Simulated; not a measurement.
The protactinium ion Pa2+, 89 electrons, occupied as [Rn] 5f1 6d1 7s1 (not the ground configuration). Method: Dirac Kohn-Sham, PBEsol, spin-unpolarised, spherical densities, point nucleus; open shells fill j = l - 1/2 first; computed with a radial shooting solver on a logarithmic mesh with Libxc functionals.

Normalised radial functions P(r) = r R(r) (large component), r in bohr:

```
   r/bohr * 6p3/2, o 5f7/2 (the largest magnitude, 0.867, reaches the edge; | marks zero, & curves that meet)
  0.00103                             &
 0.001652                             &
 0.002648                             &
 0.004246                             &
 0.006807                             o*
  0.01083                             o *
  0.01736                             o   *
  0.02783                             o    *
  0.04461                             |o  *
  0.07152                           * | o
   0.1147                      *      |     o
   0.1824                             |*          o
   0.2924                             |         * o
   0.4687                       *    o|
   0.7514        o        *           |
    1.205  o                          |                *
    1.916           o                 |                         *
    3.072                      o      |         *
    4.924                            o|*
    7.895                             &
```

6p3/2: eigenvalue -36.538 eV, 4 radial nodes at r = 0.0631, 0.177, 0.409, 0.931 bohr, <r> = 1.87 bohr, 90 % of the charge inside 2.68 bohr. 5f7/2 (empty): eigenvalue -19.121 eV, 1 radial node at r = 0.452 bohr, <r> = 1.46 bohr, 90 % of the charge inside 2.34 bohr.

The calculation behind this took 0.23 s on one thread (processor not recorded).
